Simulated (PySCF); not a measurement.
Highest harmonic wavenumber (cm⁻¹) of eight silicon and germanium compounds: PBE-D3(BJ) beside TPSSh-D3(BJ), computed with PySCF for isolated molecules in the bases named; differences from unrounded values. The eight are the first of their class met in an unordered collection, after screening for sound electronic states; none was chosen by its value. Each level has its own optimised geometry.

```csv
molecule,basis,TPSSh-D3(BJ),PBE-D3(BJ),difference
"C2H6GeN2, SMILES [NH2][Ge@H]1[CH]=N[CH2]1",def2-SVP,3617,3558,-59
"C4H7ClSi, SMILES C=C=C(C)[SiH2]Cl",def2-SVP,3215,[?],[?]
"C₂H₃F₃Si, SMILES C=C[Si](F)(F)F",def2-SVP,3229,[?],[?]
"C₄H₅ClSi, SMILES C#C/C=C\[SiH2]Cl",def2-SVP,3470,3404,-65
"C2H9FSi2, SMILES C[Si@@H](F)C[SiH3]",def2-SVP,3129,3082,-47
"C₂H₈FNSi, SMILES C[C@@H](N)[SiH2]F",def2-SVP,3533,3479,-54
"SiHFBr2, SMILES Br[SiH](F)Br",def2-SVP,2344,[?],[?]
"CH8O2Si3, SMILES O=CO[SiH2][SiH2][SiH3]",def2-SVP,3063,2960,-104
```

### Question
Complete the blanks. (The exact figures need the calculation; the answer reports its results.)

### Answer

- C₂H₃F₃Si, SMILES C=C[Si](F)(F)F, PBE-D3(BJ): 3161
- C₂H₃F₃Si, SMILES C=C[Si](F)(F)F, difference: -68
- C4H7ClSi, SMILES C=C=C(C)[SiH2]Cl, PBE-D3(BJ): 3143
- C4H7ClSi, SMILES C=C=C(C)[SiH2]Cl, difference: -71
- SiHFBr2, SMILES Br[SiH](F)Br, PBE-D3(BJ): 2238
- SiHFBr2, SMILES Br[SiH](F)Br, difference: -106

PBE-D3(BJ) lies below TPSSh-D3(BJ) in 8 and above it in 0 of the eight; the mean signed difference is -72 and the largest -106 cm⁻¹.
